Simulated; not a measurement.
Program: an electronic-structure code.

input.yaml

```yaml
crystal:
  periodic: [false, false, false]
  atoms:
    - { symbol: In, position_ang: [0.365682, -0.000477, 1.032159] }
    - { symbol: Cl, position_ang: [1.671622, 1.58019, 2.155271] }
    - { symbol: O, position_ang: [0.942199, -1.081406, -0.522206] }
    - { symbol: H, position_ang: [1.843485, -0.861153, -0.788321] }
    - { symbol: Cl, position_ang: [-2.033692, 0.459073, 1.163008] }
    - { symbol: O, position_ang: [-0.727227, -1.186646, 2.495369] }
    - { symbol: H, position_ang: [-0.942968, -0.662581, 3.286921] }
magnetization:
  spin_polarized: true
  initial_magnetization: 1
basis:
  gaussian: { orbitals: def2-SVP }
hamiltonian:
  xc: pbe0
  dispersion: d4
neb:
  order_check: false
  images: 5
  f_tol: 0.03
  max_iterations: 8
  spring: -5.0
  final_atoms:
    - { symbol: In, position_ang: [-0.10022264, -0.67752653, 0.93213286] }
    - { symbol: Cl, position_ang: [1.2737629, -0.91879265, 2.95985868] }
    - { symbol: O, position_ang: [0.8768387, -0.51866531, -0.78126518] }
    - { symbol: H, position_ang: [1.77308265, -0.19194475, -0.6330361] }
    - { symbol: Cl, position_ang: [-2.23844737, -1.56276513, 1.15836125] }
    - { symbol: O, position_ang: [0.04791675, 1.10161131, 2.19764796] }
    - { symbol: H, position_ang: [-0.51382999, 1.01508306, 2.98850153] }
  initial_path:
    images:
      - { positions_ang: [[0.365682, -0.000477, 1.032159], [1.671622, 1.58019, 2.155271], [0.942199, -1.081406, -0.522206], [1.843485, -0.861153, -0.788321], [-2.033692, 0.459073, 1.163008], [-0.727227, -1.186646, 2.495369], [-0.942968, -0.662581, 3.286921]] }
      - { positions_ang: [[0.26025379, 0.07613572, 0.70900845], [1.16889665, 0.99331518, 2.34313485], [1.16461047, -0.79834062, -0.70919295], [1.7401638, -0.97177794, -0.98721985], [-2.01141744, 0.69505575, 0.46147168], [-0.40362575, -0.9472166, 3.19194037], [-0.79978053, -0.8001715, 3.81305844]] }
      - { positions_ang: [[0.15482558, 0.15274844, 0.3858579], [0.66617131, 0.40644035, 2.5309987], [1.38702194, -0.51527523, -0.89617989], [1.6368426, -1.08240287, -1.1861187], [-1.98914288, 0.93103851, -0.24006464], [-0.0800245, -0.7077872, 3.88851175], [-0.65659305, -0.93776199, 4.33919587]] }
      - { positions_ang: [[0.04939737, 0.22936115, 0.06270735], [0.16344596, -0.18043447, 2.71886255], [1.60943341, -0.23220985, -1.08316684], [1.5335214, -1.19302781, -1.38501755], [-1.96686832, 1.16702126, -0.94160096], [0.24357675, -0.46835779, 4.58508312], [-0.51340558, -1.07535249, 4.86533331]] }
      - { positions_ang: [[-0.00047596, -0.07293474, 0.35251585], [0.53355161, -0.42655386, 2.7991946], [1.36523517, -0.327695, -0.98253295], [1.61337515, -0.85933345, -1.13435706], [-2.05739467, 0.25709246, -0.24161355], [0.17835675, 0.05496524, 3.7892714], [-0.51354705, -0.37854064, 4.23972272]] }
      - { positions_ang: [[-0.0503493, -0.37523064, 0.64232435], [0.90365726, -0.67267326, 2.87952664], [1.12103694, -0.42318016, -0.88189907], [1.6932289, -0.5256391, -0.88369658], [-2.14792102, -0.65283633, 0.45837385], [0.11313675, 0.57828827, 2.99345968], [-0.51368852, 0.31827121, 3.61411212]] }
      - { positions_ang: [[-0.10022264, -0.67752653, 0.93213286], [1.2737629, -0.91879265, 2.95985868], [0.8768387, -0.51866531, -0.78126518], [1.77308265, -0.19194475, -0.6330361], [-2.23844737, -1.56276513, 1.15836125], [0.04791675, 1.10161131, 2.19764796], [-0.51382999, 1.01508306, 2.98850153]] }
```

Command:

```bash
$ dft run input.yaml --threads 4 --pin off --max-ram 5120MiB --backend cpu --events-out ev --progress --plain --runs-dir out
```

Does this input run?

The program refused the input.

```
Error: invalid value for `neb.spring`: must be finite and > 0; got -5 eV/Å²
```

Timing: the PBE0-D4/def2-SVP path search behind this (7 atoms in its input) lasted 0.03 s of wall time on 4 threads of Arm Neoverse V2. The host was shared, and the program was a development build.
